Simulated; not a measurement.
Lr, 103 electrons, occupied as [Rn] 5f14 7s2 7p1.

Method: scalar-relativistic Kohn-Sham, LDA (Slater exchange, Perdew-Wang correlation), spin-unpolarised, spherical densities, finite nucleus; Fermi nuclear charge, rms radius 5.95 fm (estimated from 0.836 A^(1/3) + 0.57 fm); computed with a radial shooting solver on a logarithmic mesh with Libxc functionals.

Energy parts (hartree):
part                       energy
total                 -37474.1760
kinetic                46563.8063
electron-nucleus      -97180.9572
Hartree                13707.2905
exchange-correlation    -564.3157

Orbitals (lengths in bohr, moments of r in powers of bohr; <r^-3> diverges for s and p1/2; r(max) is where P^2 peaks; r(90%) holds 90 % of the orbital's charge):
| orbital | occ. | eigenvalue (hartree) | r(max) | r(90%) | <r^-3> | <1/r> |
|---|---|---|---|---|---|---|
| 1s | 2 | -5646.179 | 0.006499 | 0.0215 | - | 152.9 |
| 2s | 2 | -1104.898 | 0.04018 | 0.0754 | - | 36.12 |
| 2p | 6 | -875.6563 | 0.03567 | 0.0761 | 78050 | 27.98 |
| 3s | 2 | -288.7064 | 0.1148 | 0.183 | - | 13.13 |
| 3p | 6 | -226.6425 | 0.1206 | 0.196 | 19810 | 10.89 |
| 3d | 10 | -181.9219 | 0.09920 | 0.186 | 1955 | 9.951 |
| 4s | 2 | -78.21174 | 0.2544 | 0.380 | - | 5.760 |
| 4p | 6 | -58.03820 | 0.2779 | 0.421 | 5524 | 4.886 |
| 4d | 10 | -41.00583 | 0.2803 | 0.444 | 507.5 | 4.400 |
| 4f | 14 | -24.10384 | 0.2383 | 0.443 | 117.9 | 4.059 |
| 5s | 2 | -18.38773 | 0.5139 | 0.753 | - | 2.691 |
| 5p | 6 | -11.83116 | 0.5786 | 0.866 | 1472 | 2.263 |
| 5d | 10 | -5.90445 | 0.6429 | 1.02 | 114.4 | 1.905 |
| 6s | 2 | -2.70392 | 1.070 | 1.67 | - | 1.138 |
| 6p | 6 | -1.20033 | 1.315 | 2.18 | 218.9 | 0.8610 |
| 5f | 14 | -0.53389 | 0.7631 | 1.58 | 14.77 | 1.347 |
| 7s | 2 | -0.24908 | 2.802 | 4.85 | - | 0.3799 |
| 6d | 0 | -0.11871 | 2.025 | 4.59 | 5.343 | 0.4610 |
| 7p | 1 | -0.07338 | 4.243 | 7.79 | 12.97 | 0.2398 |

The highest occupied level is 7p at -1.997 eV. The configuration is held as typed, so some empty levels lie below it. For comparison, the ionisation energy in NIST's Atomic Spectra Database is 4.96 eV (measured). In exact Kohn-Sham theory the highest level is minus the ionisation energy, but local and semilocal functionals leave it too shallow, through self-interaction and a potential that decays too fast; potentials with the right tail come closer. The density falls to 0.001 e/bohr^3 at r = 5.25 bohr. Summed over all electrons, <r^2> = 102.8 bohr^2, which gives a Langevin (diamagnetic) susceptibility term of -81.4 x 10^-6 cm^3/mol.

Beside tabulated values, note that spin-unpolarised runs miss the spin-polarisation part of the exchange energy of open shells, and scalar-relativistic runs lack spin-orbit coupling.

The calculation behind this took 0.23 s on one thread (processor not recorded).
